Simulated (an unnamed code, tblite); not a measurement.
Forces on cis-V(py)2Cl4 (C10H10Cl4N2V) at its PBE-D4/def2-SVP geometry. Charge 0, multiplicity 2.

The xTB rows come from tblite. Single mean-field runs in def2-TZVP are fitted with def2-universal-jkfit. Another isomer (doublet) lies 0.05 eV lower at PBE0-D4/def2-TZVP; other spin states weren't run for this one.

GFN1-xTB (tblite), largest force 0.91 eV/Å:

```xyz
27
positions Å, forces eV/Å
C    -0.780    1.284    0.896    0.051    0.310    0.061
C    -1.442    2.513    0.793    0.351   -0.095    0.061
C    -0.691    3.694    0.867    0.089   -0.160    0.011
C     0.696    3.595    1.037   -0.111   -0.324   -0.030
C     1.283    2.327    1.110   -0.378    0.105   -0.015
C    -0.113   -0.844   -1.531   -0.118   -0.278   -0.106
C    -0.989   -1.317   -2.515    0.155   -0.154    0.298
C    -1.489   -2.623   -2.406    0.113    0.061    0.132
C    -1.092   -3.401   -1.309    0.142    0.309    0.050
C    -0.228   -2.845   -0.359   -0.126    0.143   -0.340
Cl    2.622   -2.790    1.182    0.028   -0.122   -0.046
Cl    2.931    0.057    2.735    0.036    0.091    0.092
Cl   -0.112   -1.356    2.464   -0.008   -0.025    0.043
Cl    2.748    0.062   -0.603    0.048    0.004   -0.016
N     0.557    1.190    1.044   -0.393    0.818   -0.089
N     0.256   -1.589   -0.469   -0.592   -0.335   -0.607
V     1.627   -0.800    1.148    0.402   -0.198    0.283
H    -1.332    0.331    0.889    0.193    0.528   -0.056
H    -2.534    2.533    0.667    0.572    0.004    0.070
H    -1.181    4.678    0.798    0.253   -0.514    0.038
H     1.331    4.491    1.113   -0.354   -0.467   -0.053
H     2.367    2.197    1.236   -0.482    0.178   -0.058
H     0.341    0.156   -1.599   -0.316   -0.466   -0.029
H    -1.262   -0.667   -3.358    0.137   -0.353    0.434
H    -2.172   -3.029   -3.167    0.357    0.214    0.395
H    -1.445   -4.434   -1.181    0.170    0.556   -0.081
H     0.106   -3.412    0.521   -0.219    0.168   -0.440
```

GFN2-xTB (tblite), largest force 0.96 eV/Å:

```
C 0.511 0.215 0.103
C 0.185 -0.025 0.043
C 0.088 -0.140 0.012
C -0.094 -0.126 -0.029
C -0.528 -0.376 -0.024
C 0.036 -0.485 0.288
C 0.077 -0.104 0.142
C 0.102 0.047 0.123
C 0.034 0.156 -0.015
C 0.117 0.579 -0.267
Cl -0.302 0.691 0.003
Cl -0.435 -0.328 -0.522
Cl 0.759 0.242 -0.536
Cl -0.458 -0.391 0.748
N -0.336 0.769 -0.009
N -0.491 -0.364 -0.576
V 0.157 -0.077 0.111
H 0.288 0.542 -0.039
H 0.683 0.026 0.080
H 0.304 -0.615 0.046
H -0.438 -0.546 -0.060
H -0.548 0.096 -0.070
H -0.297 -0.536 0.035
H 0.150 -0.435 0.511
H 0.429 0.255 0.473
H 0.197 0.664 -0.114
H -0.192 0.269 -0.456
```

PBE-D4/def2-TZVP (unnamed code), largest force 0.38 eV/Å:

```
C -0.149 0.072 0.016
C 0.062 -0.016 0.004
C 0.025 -0.051 0.007
C -0.021 -0.056 -0.011
C -0.007 0.164 0.010
C -0.050 0.024 -0.155
C 0.022 -0.025 0.054
C 0.039 0.021 0.038
C 0.019 0.057 0.009
C -0.086 -0.118 -0.073
Cl 0.044 -0.036 0.009
Cl 0.033 -0.002 0.045
Cl 0.037 -0.006 0.049
Cl 0.049 -0.037 0.011
N -0.082 0.136 -0.007
N -0.093 -0.051 -0.118
V -0.058 0.030 -0.041
H 0.180 0.338 -0.016
H 0.319 -0.011 0.039
H 0.143 -0.291 0.024
H -0.190 -0.275 -0.030
H -0.338 0.052 -0.038
H -0.178 -0.337 0.019
H 0.083 -0.188 0.247
H 0.204 0.120 0.222
H 0.104 0.316 -0.033
H -0.110 0.169 -0.282
```

Wall time with 27 atoms in the input: PBE-D4/def2-TZVP single point in the unnamed code, 17 s on one NVIDIA H100 GPU, with 2 threads of AMD EPYC 7R13. The hosts and some GPUs were shared with other jobs. The unnamed code was a development build.
